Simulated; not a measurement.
## Ligand exchange: C4H9Br + Cd(CH3)(OH) → C4H10O + Cd(CH3)Br

Species: C4H9Br (2-bromo-2-methylpropane) `CC(C)(C)Br`, singlet; Cd(CH3)(OH), singlet; C4H10O `CC(C)(C)O`, singlet; Cd(CH3)Br, singlet. The partners trade Br for OH: C–Br and Cd–OH bonds give way to C–OH and Cd–Br.

Shapes, held fixed at every level: PBE0-D4/def2-TZVP. Flexible molecules stand in one conformer, not always the lowest. Programs: an electronic-structure code. Electronic energies: no zero-point or thermal term.

```tsv
level	kind	ΔE (kJ/mol)	less CCSD(T)/def2-TZVPP
HF/def2-TZVPP	Hartree–Fock	-160.5	-50.6
SPW92/def2-TZVPP	LDA	-110.7	-0.8
PBE0-D4/def2-TZVPP	global hybrid	-120.9	-11.0
r2SCAN0-D4/def2-TZVPP	global hybrid	-126.9	-17.0
wB97M-V/def2-TZVPP	range-separated hybrid	-120.9	-11.0
CCSD/def2-TZVPP	coupled cluster or CI	-117.1	-7.2
CCSD(T)/def2-TZVPP	coupled cluster or CI	-109.9	0.0
```

The highest level, CCSD(T)/def2-TZVPP, gives ΔE = -109.9 kJ/mol; the levels span -160.5 to -109.9. The column of differences is taken from that level and isn't an error. No measured value is set beside it here. For atoms past krypton def2 sets carry core potentials with scalar relativity. Relativity is left out for Br. Outer-core shells of Br, Cd are correlated in most correlated rows, in sets that cover them unevenly.

Cost: 22 timed runs behind this (inputs of 6 to 15 atoms) took 0.55 s to 17 min of wall time each (median 5.8 s), on 2 to 4 threads of various AMD EPYC and Arm Neoverse processors (where recorded), plus one NVIDIA H100 GPU for 6 of the runs. Some hosts and some GPUs were shared, and the program was a development build.
